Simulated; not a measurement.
The americium ion Am+, 94 electrons, occupied as [Rn] 5f7.5 7s0.5 (fractional occupations, a model configuration). All-electron calculation, scalar-relativistic Kohn-Sham, LDA (Slater exchange, Perdew-Wang correlation), spin-polarised, spherical densities, finite nucleus; open shells are filled with parallel spins first (spin-orbit coupling, left out, can overturn this in heavy ions); Fermi nuclear charge, rms radius 5.9048 fm. Program: a radial shooting solver on a logarithmic mesh with Libxc functionals. Some entries of the table are withheld. Estimate them.

| orbital | occ. | eigenvalue (hartree) | <r^2> (bohr^2) | <1/r> (bohr^-1) |
|---|---|---|---|---|
| 1s up | 1 | -4605.117 | 0.0002392 | 129.8 |
| 1s down | 1 | -4605.117 | 0.0002392 | 129.8 |
| 2s up | 1 | -871.9651 | 0.003558 | 30.64 |
| 2s down | 1 | -871.9637 | 0.003558 | 30.64 |
| 2p up | 3 | -716.9184 | 0.003232 | 25.16 |
| 2p down | 3 | -716.9171 | 0.003232 | 25.16 |
| 3s up | 1 | -222.4989 | 0.02279 | 11.27 |
| 3s down | 1 | -222.4758 | 0.02279 | 11.27 |
| 3p up | 3 | -179.7733 | 0.02473 | 9.734 |
| 3p down | 3 | -179.7494 | 0.02472 | 9.735 |
| 3d up | 5 | -144.3317 | 0.02064 | 8.999 |
| 3d down | 5 | -144.3124 | 0.02064 | 8.999 |
| 4s up | 1 | -57.77347 | 0.1045 | 4.931 |
| 4s down | 1 | -57.75620 | 0.1045 | 4.930 |
| 4p up | 3 | -43.82421 | 0.1229 | 4.303 |
| 4p down | 3 | -43.80820 | 0.1229 | 4.302 |
| 4d up | 5 | -30.36911 | 0.1335 | 3.887 |
| 4d down | 5 | -30.35154 | 0.1335 | 3.887 |
| 4f up | 7 | -16.33130 | 0.1301 | 3.548 |
| 4f down | 7 | -16.30675 | 0.1300 | 3.548 |
| 5s up | 1 | -13.10405 | 0.4389 | 2.250 |
| 5s down | 1 | -13.02654 | 0.4371 | 2.257 |
| 5p up | 3 | -8.71324 | 0.5617 | 1.931 |
| 5p down | 3 | -8.61542 | 0.5589 | 1.937 |
| 5d up | 5 | -4.25848 | 0.7758 | 1.607 |
| 5d down | 5 | -4.14174 | 0.7720 | 1.613 |
| 6s up | 1 | -2.06937 | 2.156 | 0.9518 |
| 6s down | 1 | -1.95278 | 2.194 | 0.9430 |
| 6p up | 3 | -1.04921 | 3.459 | 0.7386 |
| 6p down | 3 | -0.95881 | 3.589 | 0.7239 |
| 7s up | 0.5 | -0.32935 | 15.49 | 0.3350 |
| 7s down | 0 | -0.29515 | 16.76 | 0.3226 |
| 5f up | 7 | (1) | (2) | 0.9995 |
| 5f down | 0.5 | (3) | (4) | 0.9598 |

Answer. 
(1) 5f up eigenvalue (hartree): -0.29182
(2) 5f up <r^2> (bohr^2): 2.411
(3) 5f down eigenvalue (hartree): -0.17893
(4) 5f down <r^2> (bohr^2): 2.976

Run time: the calculation behind this needed 0.37 s on one thread (processor not recorded).
